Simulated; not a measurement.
Geometry optimisation, RKS PBE0-D4/def2-SVP.

Input file:

```yaml
crystal:
  periodic: [false, false, false]
  atoms:
    - { symbol: C, position_ang: [-1.8806, 0.7038, -0.4265] }
    - { symbol: O, position_ang: [-0.7259, 0.2112, -0.9361] }
    - { symbol: C, position_ang: [0.0037, -0.3516, 0.1023] }
    - { symbol: "N", position_ang: [-0.0798, -1.7904, 0.1369] }
    - { symbol: Al, position_ang: [1.9618, 0.0437, -0.269] }
    - { symbol: O, position_ang: [2.9433, 1.0215, 0.9659] }
    - { symbol: F, position_ang: [2.7491, -0.5127, -1.7773] }
    - { symbol: H, position_ang: [-1.692, 1.6386, 0.2155] }
    - { symbol: H, position_ang: [-2.5211, -0.0025, 0.1444] }
    - { symbol: H, position_ang: [-2.535, 1.1071, -1.271] }
    - { symbol: H, position_ang: [-0.1909, 0.0851, 1.1425] }
    - { symbol: H, position_ang: [0.85822, -2.22291, 0.23934] }
    - { symbol: H, position_ang: [-0.41426, -2.04478, -0.94473] }
    - { symbol: H, position_ang: [2.7906, 1.9625, 0.718] }
basis:
  gaussian: { orbitals: def2-SVP }
hamiltonian:
  xc: pbe0
  dispersion: d4
relax:
  f_tol: 0.015
  max_steps: 40
```

Run as:

```bash
$ dft run input.yaml --threads 2 --pin off --max-ram 3072MiB --backend cpu --events-out ev --progress --plain --runs-dir out
```

**Question.** Where does it end, and by what steps?

**Answer.** It did not converge within its limit. After 39 steps the energy has fallen by 2.893 eV; H11 moved furthest, 1.95 Å. Parted: O2–C3. Joined: O2–Al5.

| step | energy less start (eV) | largest force component (eV/Å) | accepted |
| --- | --- | --- | --- |
| 0 | 0.0000 | 3.707 | yes |
| 2 | -1.1704 | 1.498 | yes |
| 4 | -1.4752 | 0.775 | yes |
| 6 | -1.6102 | 0.524 | yes |
| 8 | -1.7225 | 1.184 | yes |
| 10 | -1.9499 | 0.707 | yes |
| 12 | -2.0319 | 1.400 | yes |
| 14 | -2.1447 | 0.813 | yes |
| 16 | -2.1587 | 1.977 | no |
| 18 | -2.3992 | 0.680 | yes |
| 20 | -2.5401 | 1.332 | yes |
| 22 | -2.6876 | 0.708 | yes |
| 24 | -2.7790 | 1.079 | yes |
| 26 | -2.8400 | 0.352 | yes |
| 28 | -2.8644 | 0.369 | yes |
| 30 | -2.8798 | 0.253 | yes |
| 32 | -2.8858 | 0.227 | yes |
| 34 | -2.8885 | 0.050 | yes |
| 36 | -2.8908 | 0.163 | yes |
| 38 | -2.8923 | 0.167 | yes |
| 39 | -2.8927 | 0.158 | yes |

```xyz
14
Properties=species:S:1:pos:R:3
C -1.709 1.558 -0.808
O -0.563 1.329 -0.076
C 0.640 -1.299 0.999
N 0.637 -2.385 0.303
Al 0.855 0.370 -0.203
O 2.370 1.050 0.218
F 0.884 -0.641 -1.603
H -2.465 2.088 -0.196
H -2.189 0.624 -1.173
H -1.525 2.188 -1.704
H 0.526 -1.460 2.083
H 0.539 -3.328 0.680
H 0.732 -2.241 -0.718
H 2.536 1.995 0.237
```

The run took 6.1 min on 2 threads of Arm Neoverse N1 (shared host), peak memory 0.39 GiB.
